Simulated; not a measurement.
All-electron atom: Ac74+ in [Ne] 3s2 3p3 (the NIST ground configuration).

Method: scalar-relativistic Kohn-Sham, PBE, spin-unpolarised, spherical densities, point nucleus; computed with a radial shooting solver on a logarithmic mesh with Libxc functionals.

Energy parts (hartree):
| part | energy |
|---|---|
| total | -18675.5505 |
| kinetic | 22648.4989 |
| electron-nucleus | -42628.3927 |
| Hartree | 1508.6892 |
| exchange-correlation | -204.3459 |

Orbitals (lengths in bohr, moments of r in powers of bohr; <r^-3> diverges for s and p1/2; r(90%) holds 90 % of the orbital's charge):
\begin{tabular}{lrrrrrr}
orbital & occ. & eigenvalue (hartree) & <1/r> & r(90%) & <r^-3> & <r^4> \\ \hline
1s & 2 & -4184.354 & 116.1 & 0.0264 & - & 2.319e-07 \\
2s & 2 & -964.6801 & 27.59 & 0.0927 & - & 0.00003076 \\
2p & 6 & -849.0045 & 23.39 & 0.0895 & 42300 & 0.00002669 \\
3s & 2 & -386.9675 & 10.97 & 0.211 & - & 0.0008487 \\
3p & 3 & -353.5446 & 9.777 & 0.216 & 12070 & 0.0009120 \\
\end{tabular}

The highest occupied level is 3p at -9620.4 eV. Summed over all electrons, <r^2> = 0.1527 bohr^2, which gives a Langevin (diamagnetic) susceptibility term of -0.121 x 10^-6 cm^3/mol. For comparison, the ionisation energy in NIST's Atomic Spectra Database is 9440 eV (theoretical). In exact Kohn-Sham theory the highest level is minus the ionisation energy, but local and semilocal functionals leave it too shallow, through self-interaction and a potential that decays too fast; potentials with the right tail come closer. The density falls to 0.001 e/bohr^3 at r = 0.46 bohr.

Beside tabulated values, note that spin-unpolarised runs miss the spin-polarisation part of the exchange energy of open shells, and scalar-relativistic runs lack spin-orbit coupling.

The run behind this took 0.07 s of wall time on one thread (processor not recorded).
